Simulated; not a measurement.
Species: S V. Configuration: [Ne] 3s1.5 3d0.5 (fractional occupations, a model configuration). All-electron calculation, scalar-relativistic Kohn-Sham, BLYP, spin-unpolarised, spherical densities, finite nucleus; Fermi nuclear charge, rms radius 3.2611 fm. Program: a radial shooting solver on a logarithmic mesh with Libxc functionals.

Unscreened Slater integrals over Kohn-Sham orbitals (hartree).

integral      value
F0(3d,3d)   0.51174
F2(3d,3d)   0.25683
F4(3d,3d)   0.16444
F0(3d,3s)   0.55608
G2(3d,3s)   0.26182
F0(3d,2p)   0.67760
F2(3d,2p)   0.11495
G1(3d,2p)  0.075391
G3(3d,2p)  0.042464
F0(3d,2s)   0.67673
G2(3d,2s)  0.061839
F0(3s,3s)   0.61548
F0(3s,2p)   0.81272
G1(3s,2p)  0.068862
F0(3s,2s)   0.80433
G0(3s,2s)  0.054841
F0(2p,2p)    2.0898
F2(2p,2p)   0.96733
F0(2p,2s)    1.9753
G1(2p,2s)    1.1695
F0(2s,2s)    1.8998

Derived for the open shells (J is the average intra-shell exchange parameter used in DFT+U). 3d: Racah B = F2/49 - 5 F4/441 = 0.003377 hartree, C = 35 F4/441 = 0.01305 hartree, C/B = 3.86, F4/F2 = 0.640, J = (F2 + F4)/14 = 0.03009 hartree.

Run time: the run behind this took 0.06 s (wall time) on one thread (processor not recorded).
